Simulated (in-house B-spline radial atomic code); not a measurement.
Orbital energies and mean radii along the 62-electron series, configuration [Kr] 4d10 4f14 5s2. The effective charge is n√(-2ε), a non-relativistic measure. Computed with an all-electron radial atomic-structure program (B-spline basis): Dirac-Hartree-Fock, average of the configuration, finite nuclei.

For ions that NIST doesn't list, the configuration is carried over from the isoelectronic series.

| ion | Z | energy of 5s1/2 (Eh) | mean radius of 5s1/2 (bohr) | energy of 4f5/2 (Eh) | mean radius of 4f5/2 (bohr) | energy of 4s1/2 (Eh) | mean radius of 4s1/2 (bohr) | energy of 4d5/2 (Eh) | mean radius of 4d5/2 (bohr) | effective charge of 5s1/2 |
| --- | --- | --- | --- | --- | --- | --- | --- | --- | --- | --- |
| Bh45+ | 107 | -76.518 | 0.45885 | -90.174 | 0.25835 | -153.8 | 0.24595 | -106.94 | 0.28079 | 61.854 |
| Hs46+ | 108 | -79.572 | 0.45065 | -93.714 | 0.25439 | -159.45 | 0.24194 | -110.74 | 0.27694 | 63.076 |
| Mt47+ | 109 | -82.697 | 0.44269 | -97.317 | 0.25056 | -165.24 | 0.23801 | -114.61 | 0.27319 | 64.303 |
| Ds48+ | 110 | -85.897 | 0.43491 | -100.98 | 0.24684 | -171.17 | 0.23415 | -118.55 | 0.26954 | 65.535 |
| Rg49+ | 111 | -89.176 | 0.42732 | -104.72 | 0.24324 | -177.25 | 0.23035 | -122.54 | 0.26599 | 66.774 |
| Cn50+ | 112 | -92.532 | 0.41991 | -108.51 | 0.23974 | -183.49 | 0.22662 | -126.6 | 0.26252 | 68.019 |
| Fl52+ | 114 | -99.487 | 0.40559 | -116.29 | 0.23303 | -196.43 | 0.21935 | -134.91 | 0.25585 | 70.529 |
| Mc53+ | 115 | -103.09 | 0.39866 | -120.27 | 0.22982 | -203.15 | 0.21581 | -139.17 | 0.25264 | 71.795 |
| Lv54+ | 116 | -106.78 | 0.39189 | -124.32 | 0.2267 | -210.04 | 0.21232 | -143.48 | 0.24951 | 73.068 |
| Ts55+ | 117 | -110.56 | 0.38526 | -128.44 | 0.22366 | -217.11 | 0.20888 | -147.86 | 0.24645 | 74.349 |
| Og56+ | 118 | -114.42 | 0.37877 | -132.61 | 0.2207 | -224.36 | 0.2055 | -152.3 | 0.24347 | 75.639 |

(1) How does the screening of 5s1/2 change?

Results:

(1) Z less the effective charge goes from 45.15 at Z = 107 to 42.36 at Z = 118.

Timing: 11 timed runs behind this needed 0.63 to 1.9 s of wall time each (median 0.86 s), on one thread (processor not recorded).
